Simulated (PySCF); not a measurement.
Structure problem from calculated spectra and properties.

Elements present: C, H, O, S and Si. Monoisotopic mass: 171.9862 u.

| Item | Value |
| --- | --- |
| Dipole | 3.56 D [wB97X-D/def2-SVPD] |
| Rotational structure | rotational constants A, B, C: 3.250, 0.551, 0.537 GHz [PBE0-D3(BJ)/def2-SVP] |
| UV, first state | lowest singlet excitation: 7.84 eV (158 nm, f = 0.024) [TDDFT wB97X-D/def2-SVPD] |
| Triplet | lowest triplet excitation (Tamm–Dancoff): 7.51 eV [TDA wB97X-D/def2-SVPD] |
| Polarisability | 87.5 au [wB97X-D/def2-SVPD] |
| 1H NMR | chemical shifts (computed TMS as zero) by class: 4.63 (2 H), 4.60 (2 H), 3.85 (1 H), 3.76 (3 H) ppm [GIAO B3LYP/pcSseg-1] |
| 13C NMR | chemical shifts (computed TMS as zero) by class: 86.2 (1 C), 53.9 (1 C) ppm [GIAO B3LYP/pcSseg-1] |

Electronic properties: PySCF, gas phase, density fitting. Levels stand in brackets. Isolated species at its PBE0-D3(BJ)/def2-SVP geometry (one conformer only). NMR classes are plain means over equivalent atoms (diastereotopic ones count apart unless rotation or inversion swaps them), as if these changed places fast.

Question: Which formula fits the mass and the elements?

Answer: C2H8O5SSi (calculated 171.9862). No other formula that holds each of these elements comes within 0.0003 u with a fitting electron parity and a possible valence count.

Question: Give a SMILES that accounts for the data.

Answer: Numbering: `[CH3:1][O:2][SiH2:3][O:4][CH2:5][S:6](=[O:7])(=[O:8])[OH:9]`. 2 carbons fall into 2 classes; from least to most shielded: sp3 carbon bound to oxygen [C5] (86.2 ppm), methoxy carbon [C1] (53.9 ppm). Hydrogen classes from least to most shielded: 2 H on an oxygen-bound silicon, Si3 (4.63 ppm), 2 H on an sp3 carbon bound to oxygen, C5 (4.60 ppm), 1 H on a hydroxyl oxygen, O9 (3.85 ppm), 3 H on a methoxy carbon, C1 (3.76 ppm). The optimised geometry has point group C1 and is an asymmetric top. Structure: `CO[SiH2]OCS(=O)(=O)O`. The assignments are read from this structure; whether some other isomer fits the data as well wasn't checked.

Wall-clock times with 17 atoms in the input: B3LYP/pcSseg-1 NMR shielding, 19 s; PBE0-D3(BJ)/def2-SVP geometry optimisation, 4.2 min; TDDFT wB97X-D/def2-SVPD, 4.6 min. They ran on one thread of AMD EPYC 9B45. Each time covers all that its run computed. The hosts were shared, so the times are rough.
